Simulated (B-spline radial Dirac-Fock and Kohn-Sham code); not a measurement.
**The L3 (2p3/2) hole of francium ions: width and yield against charge**

The computed values come from a B-spline atomic structure program: a relativistic independent-particle model: LDA orbitals of the hole state, radiative multipoles to third order, Auger rates from the Coulomb interaction with a continuum orbital, Dirac-Fock energies. Tabulated ground configurations, configuration averages; single configurations, so decays that open only by mixing (as 1s 2s² with 1s 2p² in Be-like ions) are missing and such tiny yields are far too low.

```csv
ion,configuration,radiative (eV),non-radiative (eV),yield
Fr,[Rn] 7s1,2.74,4.30,0.389
Fr⁺,[Xe] 4f14 5d10 6s2 6p6,2.74,4.30,0.389
Fr²⁺,[Xe] 4f14 5d10 6s2 6p5,2.74,4.30,0.389
Fr³⁺,[Xe] 4f14 5d10 6s2 6p4,2.74,4.30,0.389
Fr⁴⁺,[Xe] 4f14 5d10 6s2 6p3,2.74,4.30,0.390
Fr⁵⁺,[Xe] 4f14 5d10 6s2 6p2,2.74,4.30,0.390
Fr⁶⁺,[Xe] 4f14 5d10 6s2 6p1,2.75,4.30,0.390
Fr⁷⁺,[Xe] 4f14 5d10 6s2,2.75,4.30,0.390
```
